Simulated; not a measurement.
Reactions of `C#[C][Hf]([Cl])([Cl])[Cl]`.

Program: an electronic-structure code. Geometries: PBE0-D4/def2-TZVP. ΔE: electronic, gas phase. CCSD(T)/CBS is the MP2 limit (def2-TZVPP, def2-QZVPP) plus CCSD(T) − MP2 in def2-TZVPP, frozen cores. This one scheme is used for every species. Functionals use def2-TZVPP. Elements past krypton have def2 core potentials. For Ge, Hf, Se outer-core shells are correlated without core-valence functions, which leaves a few kJ/mol of doubt a bond. Scalar relativity is left out up to krypton. One conformer a species, not always the lowest.

```json
{"reaction": "`C#[C][Hf]([Cl])([Cl])[Cl]` + ethylmethylamine → `CC[N](C)[Hf]([Cl])([Cl])[Cl]` + acetylene", "r2SCAN-D4 (kJ/mol)": "-52", "ωB97M-V (kJ/mol)": "-55", "HF/CBS(def2) (kJ/mol)": "-31", "CCSD(T)/CBS(def2) (kJ/mol)": "-58"}
{"reaction": "`C#[C][Hf]([Cl])([Cl])[Cl]` + H₂Se → `[Cl][Hf]([Cl])([Cl])[SeH]` + acetylene", "r2SCAN-D4 (kJ/mol)": "-66", "ωB97M-V (kJ/mol)": "-66", "HF/CBS(def2) (kJ/mol)": "-60", "CCSD(T)/CBS(def2) (kJ/mol)": "-70"}
{"reaction": "`C#[C][Hf]([Cl])([Cl])[Cl]` + `C[Se][GeH2][OH]` → `C[Se][Hf]([Cl])([Cl])[Cl]` + `C#[C][GeH2][OH]`", "r2SCAN-D4 (kJ/mol)": "-11", "ωB97M-V (kJ/mol)": "-13", "HF/CBS(def2) (kJ/mol)": "-5", "CCSD(T)/CBS(def2) (kJ/mol)": "-20"}
{"reaction": "`C#[C][Hf]([Cl])([Cl])[Cl]` + CH₃SH → `[SH][Hf]([Cl])([Cl])[Cl]` + `C#CC`", "r2SCAN-D4 (kJ/mol)": "-103", "ωB97M-V (kJ/mol)": "-99", "HF/CBS(def2) (kJ/mol)": "-93", "CCSD(T)/CBS(def2) (kJ/mol)": "-97"}
{"reaction": "`C#[C][Hf]([Cl])([Cl])[Cl]` + `CC(C)N` → `CC(C)[NH][Hf]([Cl])([Cl])[Cl]` + acetylene", "r2SCAN-D4 (kJ/mol)": "-52", "ωB97M-V (kJ/mol)": "-56", "HF/CBS(def2) (kJ/mol)": "-37", "CCSD(T)/CBS(def2) (kJ/mol)": "-57"}
{"reaction": "`C#[C][Hf]([Cl])([Cl])[Cl]` + CH₃OH → `C[O][Hf]([Cl])([Cl])[Cl]` + acetylene", "r2SCAN-D4 (kJ/mol)": "-127", "ωB97M-V (kJ/mol)": "-130", "HF/CBS(def2) (kJ/mol)": "-132", "CCSD(T)/CBS(def2) (kJ/mol)": "-127"}
```

Largest T1 diagnostic: 0.014, for `[SH][Hf]([Cl])([Cl])[Cl]`.

Wall times of runs on species here (3 to 16 atoms): PBE0-D4/def2-TZVPP single point (16 runs), 0.35 to 67 s each on 2 to 5 threads, plus one NVIDIA H100 GPU for 2 of the runs; PBE0-D4/def2-TZVP vibrational analysis (13 runs), 4.5 s to 4.1 min each on 2 to 5 threads, plus one NVIDIA H100 GPU for 2 of the runs. They ran on various AMD EPYC, Arm Neoverse and Intel Xeon processors (where recorded). Some hosts and some GPUs were shared, so the times are rough. The program was a development build.
